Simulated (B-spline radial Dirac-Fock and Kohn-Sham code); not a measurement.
X-ray scattering factor of Sg⁸⁶⁺

System: seaborgium as Sg⁸⁶⁺ in the configuration 1s2 2s2 2p6 3s2 3p6 3d2 (predicted ground configuration).

Calculated with a radial finite-basis atomic code, using Dirac-Fock orbitals of the configuration average with a finite nucleus. f₀ is the Fourier transform of the spherical electron density, S the Waller-Hartree incoherent function, and s = sin θ/λ.

```tsv
s (Å⁻¹)	f₀	S
0	20.000	0.000
0.05	19.997	0.003
0.1	19.987	0.013
0.15	19.972	0.030
0.2	19.950	0.053
0.25	19.921	0.083
0.3	19.887	0.119
0.35	19.846	0.162
0.4	19.800	0.211
0.45	19.747	0.266
0.5	19.688	0.327
0.6	19.553	0.467
0.7	19.396	0.630
0.8	19.217	0.813
0.9	19.017	1.016
1	18.797	1.237
1.1	18.559	1.475
1.2	18.303	1.726
1.4	17.746	2.265
1.6	17.136	2.840
1.8	16.486	3.438
2	15.807	4.048
2.5	14.057	5.558
3	12.356	6.971
3.5	10.816	8.243
4	9.503	9.361
5	7.586	11.173
6	6.418	12.527
```

f₀ starts at the number of electrons, 20, and has fallen to half at s ≈ 3.81 Å⁻¹. The sum of ⟨r²⟩ over the electrons is 0.1712 bohr².
